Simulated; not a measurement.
Results at the PBE0-D4/def2-TZVP geometry: HOMO energy (B3LYP/def2-TZVPP) -7.72 eV; HOMO energy (PBE0/def2-TZVPP) -7.93 eV; HOMO–LUMO gap (ωB97M-V/def2-TZVPP) 10.80 eV.

Each molecule was computed in one conformer, which needn't be the lowest.

**Question.** Which molecule gave them?
A. `NC(=S)CF`
B. `[F][GeH2][O][GeH3]`
C. `[CH3][GaH][CH2]O`
D. `[OH][GeH2][GeH2][F]`

**Answer.** D. The others give `NC(=S)CF`: -6.17, -6.41, 9.71; `[CH3][GaH][CH2]O`: -6.63, -6.84, 9.59; `[F][GeH2][O][GeH3]`: -8.40, -8.63, 12.59.

B3LYP here is the variant with VWN-RPA as its local correlation; programs differ in this.

Wall times of runs on species here: PBE0-D4/def2-TZVP vibrational analysis (2 runs), 3 to 3.7 min each. They ran on 2 to 4 threads of Arm Neoverse N1 or Arm Neoverse V1. Shared hosts; development build.
